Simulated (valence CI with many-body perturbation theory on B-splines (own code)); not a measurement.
Pa10+ in brief

Method: configuration interaction combined with many-body perturbation theory (CI+MBPT): three valence electrons over a frozen Dirac-Fock core [Xe] 4f14 5d10, a basis of 7 s, 7 p, 7 d, 7 f, 4 g, 2 h functions for each j, with the one-electron correlation potential Σ1, the two-electron term Σ2, the three-electron term Σ3, Breit, model QED; selected CI, second order for the rest, scaled by the run's own slope (own B-spline code, finite nucleus).

No measured levels were compared; by estimate levels hold to about 250 cm⁻¹ or 0.2 % of their energy and the worst to 1 %, as in measured heavy ions of charge 2 to 7; those with d or f electrons hold less well. Excitations out of the core, of the other parity, are not computed and may begin above about 65.8 eV (a cautious bound); beyond it only levels of the ground parity were kept, without lifetimes.

Levels are named by their leading jj configuration (3d3/2^4 stands for four electrons in 3d with j = 3/2), which in mixed levels can hold well under half, so a name can repeat and another be missing.

Rates and lifetimes use the calculated energies. Strong lines usually hold to 10 to 20 %, long lifetimes can be off by a factor of two.

Task: What is the ground level?

Result: (6s^2 6p1/2) J=1/2, composition 99 % 6s²6p ²P°, g = 0.665.

Task: Name the longest-lived excited levels whose lifetime is computed, and their main decay.

Result: (5f7/2^2 6s) J=13/2 at 469650 cm⁻¹ lives 643 μs, mostly by E2 to (5f7/2 6s 6p1/2) J=9/2; (5f5/2 5f7/2 6s) J=11/2 at 485420 cm⁻¹ lives 321 μs, mostly by E2 to (5f7/2 6s 6p1/2) J=7/2; (5f7/2^2 6s) J=11/2 at 491260 cm⁻¹ lives 248 μs, mostly by E2 to (5f7/2 6s 6p1/2) J=7/2. The lifetime of (5f7/2 6s^2) J=7/2 is too uncertain to give, and may be longer.

Task: Among levels below 530460 cm⁻¹, which E1 lines absorb most strongly from the ground level?

Result: to (6s^2 6d3/2) J=3/2 at 28.62 nm, f = 1.36; to (6s 6p1/2 6p3/2) J=1/2 at 35.63 nm, f = 0.637; to (6s 6p1/2 6p3/2) J=3/2 at 36.46 nm, f = 0.584.

Task: How well does LS coupling describe the low levels?

Result: Among the lowest 20 levels the leading LS term, summed over configurations, holds 69 % on average. For single configurations the figures are 66 % in LS and 85 % in jj coupling. Terms mix most in the J = 5/2 level at 313620 cm⁻¹, where the leading one holds 34 %.

Task: Where does the other parity begin?

Result: At (6s 6p1/2^2) J=1/2, 162820 cm⁻¹.

Task: What is the ionisation energy?

Result: 153.91 eV; NIST lists 153 ± 2.4 eV (theoretical).

Cost: the calculation behind this needed 3.9 min on one thread of Intel Xeon at 2.3 GHz. The host was shared, so the time is rough.
